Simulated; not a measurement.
Reaction (formal exchange of groups at a C–Si bond): `C=C(C)[SiH2]F` + `CCC` → `C=C(C)CCC` + `F[SiH3]`

Gas-phase electronic energies from the program, PBE0-D4/def2-TZVP geometries. CBS: MP2 limit from def2 TZ/QZ plus the TZ coupled-cluster correction, frozen cores. This one scheme is used for every species. Functionals use def2-TZVPP. B3LYP here is the variant with VWN-RPA as its local correlation; programs differ in this. One conformer a species, not always the lowest.

`C=C(C)[SiH2]F`:

Z-matrix (Å, degrees):
```
C
C 1 1.500
H 1 1.093 2 111.3
H 1 1.095 2 111.3 3 120.6
H 1 1.095 2 111.3 3 -120.6
Si 2 1.857 1 118.2 3 179.9
C 2 1.332 1 122.6 3 -0.1
F 6 1.602 2 109.3 1 -179.9
H 6 1.486 2 111.3 1 61.0
H 6 1.486 2 111.3 1 -60.9
H 7 1.085 2 121.9 1 -180.0
H 7 1.088 2 121.5 1 0.0
```

`CCC`:

Z-matrix (Å, degrees):
```
C
C 1 1.519
H 1 1.094 2 111.1
H 1 1.094 2 111.1 3 119.5
H 1 1.093 2 111.7 3 -120.3
C 2 1.519 1 112.7 3 -59.7
H 2 1.095 1 109.5 3 178.2
H 2 1.095 1 109.5 3 62.4
H 6 1.094 2 111.0 1 59.7
H 6 1.093 2 111.7 1 -180.0
H 6 1.094 2 111.1 1 -59.7
```

`C=C(C)CCC`:

Cartesian coordinates in Å:
```
C -0.386 -0.966 -2.171
C -0.456 -0.865 -0.847
C -1.629 -1.387 -0.078
C 0.641 -0.222 -0.050
C 0.222 1.060 0.666
C 1.374 1.700 1.420
H -1.179 -1.430 -2.748
H 0.470 -0.590 -2.722
H -2.344 -1.889 -0.731
H -1.305 -2.096 0.690
H -2.154 -0.580 0.443
H 1.486 -0.002 -0.710
H 1.006 -0.936 0.700
H -0.595 0.846 1.363
H -0.179 1.763 -0.071
H 1.062 2.617 1.926
H 2.194 1.956 0.743
H 1.774 1.022 2.179
```

`F[SiH3]`:

Cartesian coordinates in Å:
```
F 0.357 -1.022 -1.122
Si -0.009 0.026 0.029
H -1.465 0.296 -0.032
H 0.761 1.269 -0.210
H 0.356 -0.570 1.335
```

```
             level  ΔE (kJ/mol)  difference from CCSD(T)/CBS
            PBE-D4         35.7                          4.8
         r2SCAN-D4         36.5                          5.6
          B3LYP-D4         35.2                          4.3
           ωB97M-V         33.6                          2.7
            B2PLYP         34.4                          3.5
               PBE         37.4                          6.5
            r2SCAN         37.6                          6.7
             B3LYP         37.3                          6.4
     HF/def2-TZVPP         33.1                          2.2
    MP2/def2-TZVPP         28.5                         -2.4
SCS-MP2/def2-TZVPP         28.5                         -2.4
   CCSD/def2-TZVPP         30.2                         -0.7
     HF/def2-QZVPP         32.7                          1.8
      HF/CBS(def2)         32.6                          1.7
     MP2/CBS(def2)         29.8                         -1.1
    CCSD/CBS(def2)         31.5                          0.6
       CCSD(T)/CBS         30.9                            0
```

Largest T1 diagnostic among the species: 0.011.

In def2-TZVPP, CCSD(T) changes the Hartree–Fock value by −3.4 kJ/mol (the triples alone add −0.5 kJ/mol) and MP2 changes it by −4.6 kJ/mol.

CCSD(T)/CBS has its own doubt, a few kJ/mol and more with outer-core shells, so smaller differences from it don't rank the levels.

Wall times of runs on species here (5 to 18 atoms): PBE0-D4/def2-TZVPP single point (4 runs), 0.55 to 2.3 s each on 2 to 4 threads, plus one NVIDIA H100 GPU for one of the runs; B97M-V/def2-TZVPP single point (3 runs), 2.8 to 9 s each on 2 threads, plus one NVIDIA H100 GPU for one of the runs; B3LYP-D4/def2-TZVPP single point (4 runs), 0.85 to 3.8 s each on 2 to 4 threads, plus one NVIDIA H100 GPU for one of the runs; CCSD(T)/def2-QZVPP single point, 13 s on 2 threads; MP2/def2-QZVPP single point (3 runs), 6 to 22 s each on 2 to 4 threads, plus one NVIDIA H100 GPU for one of the runs; PBE0-D4/def2-TZVP vibrational analysis (2 runs), 7.5 s to 1.7 min each on 2 threads. They ran on AMD EPYC 7R13 or Arm Neoverse V2 (where recorded). Some hosts and some GPUs were shared, so the times are rough. The program was a development build.
